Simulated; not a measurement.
A geometry optimisation was started from the structure below. S4Si, start arrangement: trapezoid, atoms in the order S-Si-S-S-S.

```xyz
5

S     -2.1621    -0.7524     0.0000
Si    -1.0811     1.1286     0.0000
S      0.0000    -0.7524     0.0000
S      1.0811     1.1286     0.0000
S      2.1621    -0.7524     0.0000
```
Charge 0, spin multiplicity 1.

Question: What does the optimisation end at, by PBE0-D3(BJ)/def2-TZVP, restricted as run?

Answer: After 15 energy evaluations the energy has fallen by 213.8 kJ/mol and it ends as a complex of S3 + SSi (closest contact Si2···S4 3.0 Å). Against the start: No longer counted as bonds: S1–S3 (2.16 → 3.59 Å), Si2–S3 (2.17 → 3.61 Å), Si2–S4 (2.16 → 2.99 Å). The end point (Cs): not proven a minimum (small imaginary modes left: 11i cm⁻¹).

Final geometry:
```xyz
5

S     -2.7527    -0.2812     0.0000
Si    -1.7755     1.3877     0.0000
S      0.7019    -1.2412     0.0000
S      1.1472     0.7688     0.0000
S      2.6792    -0.6340     0.0000
```

Another start of this set ends 270.4 kJ/mol lower at this level (planar, 5 bonds (1 S with 1 neighbour, 3 S with 2 neighbours, 1 Si with 3 neighbours); C2v). The multiplicity was held at 1; other spin states were not compared, and one may lie lower. Bonds are judged by distance (1.2 times the sum of covalent radii, 1.32 for bridging hydrogen, 1.5 where pieces are held stiffly; atoms across a flat four-ring of two O, N, S or halogen bridges, and doubly bridged s-block atoms, are not joined).
